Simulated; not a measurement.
All-electron atom: Am33+ in [Kr] 4d10 4f14 5s2. Calculated with a radial shooting solver on a logarithmic mesh with Libxc functionals: non-relativistic Kohn-Sham, LB94 model potential, spin-polarised, spherical densities, point nucleus; relativity is left out, which matters for an element this heavy.

Normalised radial functions P(r) = r R(r), r in bohr:

r               4p
0.0005297   0.0012
0.0006021   0.0016
0.0006898   0.0021
0.000784    0.0026
0.000891    0.0034
0.001021    0.0044
0.00116     0.0057
0.001319    0.0073
0.001499    0.0093
0.001717    0.0121
0.001952    0.0155
0.002218    0.0198
0.002541    0.0255
0.002888    0.0324
0.003283    0.0411
0.003761    0.0527
0.004274    0.0664
0.004858    0.0834
0.005521    0.1044
0.006326    0.1317
0.00719     0.1631
0.008171    0.2007
0.009362    0.2484
0.01064     0.3010
0.01209     0.3614
0.01385     0.4337
0.01575     0.5082
0.0179      0.5866
0.02034     0.6652
0.0233      0.7425
0.02649     0.8015
0.0301      0.8372
0.03449     0.8367
0.0392      0.7872
0.04455     0.6787
0.05104     0.4901
0.05801     0.2429
0.06593    -0.0619
0.07494    -0.4007
0.08585    -0.7549
0.09758    -1.0289
0.1109     -1.1865
0.1271     -1.1684
0.1444     -0.9429
0.1641     -0.5175
0.188       0.1011
0.2137      0.7484
0.2429      1.3459
0.2761      1.7881
0.3163      2.0085
0.3595      1.9636
0.4086      1.7146
0.4681      1.3164
0.532       0.9137
0.6046      0.5620
0.6927      0.2902
0.7873      0.1341
0.8948      0.0526
1.017       0.0172
1.165       0.0042
1.324       0.0009
1.505       0.0001
1.724       0.0000
1.96        0.0000

4p: eigenvalue -2042.5 eV, 2 radial nodes at r = 0.0643, 0.184 bohr, <r> = 0.345 bohr, 90 % of the charge inside 0.494 bohr.

The run behind this took 0.19 s of wall time on one thread (processor not recorded).
